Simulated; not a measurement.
Values are calculated unless marked as measured or tabulated.
All-electron atom: Rn43+ in [Kr] 4d7. Level of theory: scalar-relativistic Kohn-Sham, RPBE, spin-polarised, spherical densities, finite nucleus; open shells are filled with parallel spins first (spin-orbit coupling, left out, can overturn this in heavy ions); Fermi nuclear charge, rms radius 5.6915 fm (a radial shooting solver on a logarithmic mesh with Libxc functionals).

X-ray form factor f0, the Fourier transform of the density (f0(0) = 43):

sin(theta)/lambda (1/angstrom),f0 (electrons)
0.05,42.953
0.1,42.812
0.15,42.579
0.2,42.257
0.25,41.848
0.3,41.357
0.4,40.149
0.5,38.683
0.6,37.012
0.8,33.295
1,29.458
1.25,25.040
1.5,21.406
2,16.559

Cost: the run behind this took 0.14 s of wall time on one thread (processor not recorded).
